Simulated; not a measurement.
Calculated with an electronic-structure code (gas phase, PBE0-D4/def2-TZVP geometries, no zero-point term in ΔE). CCSD(T)/CBS is the MP2 limit (def2-TZVPP, def2-QZVPP) plus CCSD(T) − MP2 in def2-TZVPP, frozen cores. DFT in def2-TZVPP. Scalar relativity is left out up to krypton. One conformer a species, not always the lowest.

Reaction (formal exchange of groups at a Zn–C bond): `C[S][Zn][CH3]` + `OC(F)CF` → `C[S][Zn][F]` + `CC(O)CF`

Is it downhill or uphill in electronic energy at CCSD(T)/CBS, and by how much? (Estimate.)

The calculation gave: Downhill: ΔE = -106.8 kJ/mol.

What do these levels give: revPBE-D4, B97M-V, CAM-B3LYP-D4, BHLYP, CAM-B3LYP, HF/def2-QZVPP? (An estimate is asked.)

The program gave: revPBE-D4 -90.5, B97M-V -97.1, CAM-B3LYP-D4 -94.4, BHLYP -97.3, CAM-B3LYP -93.3, HF/def2-QZVPP -112.6 kJ/mol.

Largest T1 diagnostic among the species: 0.015.

At CCSD(T), def2-SVP lies +13.4 kJ/mol from the extrapolated value and def2-TZVPP +11.4 kJ/mol. In def2-TZVPP, CCSD(T) changes the Hartree–Fock value by +9.9 kJ/mol (the triples alone add +2.9 kJ/mol) and MP2 changes it by +6.6 kJ/mol. From PBE to PBE0 (25 % exact exchange), in def2-TZVPP and without D4, ΔE moves by −3.4 kJ/mol.

Wall times of runs on species here (7 to 12 atoms): revPBE-D4/def2-TZVPP single point (4 runs), 1.5 to 2 s each; CCSD(T)/def2-TZVPP single point (2 runs), 2.3 min each. They ran on 2 to 4 threads of Arm Neoverse V2. The hosts were shared, so the times are rough. The program was a development build.
